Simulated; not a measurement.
trans-NiH2(CO)2 (C₂H₂NiO₂) was relaxed with PBE-D4 (def2-SVP) in these states: neutral singlet, neutral triplet. The geometries follow in no particular order.

A:

```xyz
7

Ni   -0.0079    0.0035    0.0026
H    -0.4359   -1.4170   -0.2793
C     0.3573   -0.4365    1.6604
O     0.6024   -0.7274    2.7487
H     0.4191    1.4243    0.2846
C    -0.3558    0.4359   -1.6608
O    -0.5794    0.7173   -2.7562
```

B:

Cartesian coordinates in Å:
```
Ni 0.099 -0.271 0.053
H -0.786 0.246 -1.061
C -1.325 -0.674 1.065
O -2.315 -0.698 1.663
H 0.327 1.018 0.814
C 1.573 -0.010 -0.931
O 2.427 0.389 -1.604
```

**Question.** Judge from the bond lengths which geometry belongs to which state (an estimate).

**Answer.** A is the neutral singlet (Ni1–C6 1.754 Å, Ni1–C3 1.754 Å, C6–O7 1.153 Å); B is the neutral triplet (Ni1–C6 1.792 Å, Ni1–C3 1.792 Å, C6–O7 1.158 Å).

The name describes the singlet; other states may take another shape.

Time and hardware: of two timed runs behind this (PBE-D4/def2-SVP relaxation; inputs of 7 atoms), the shorter took 9.5 s of wall time and the longer 78 s, on 2 threads of Intel Xeon Platinum 8375C. The hosts were shared, and the program was a development build.
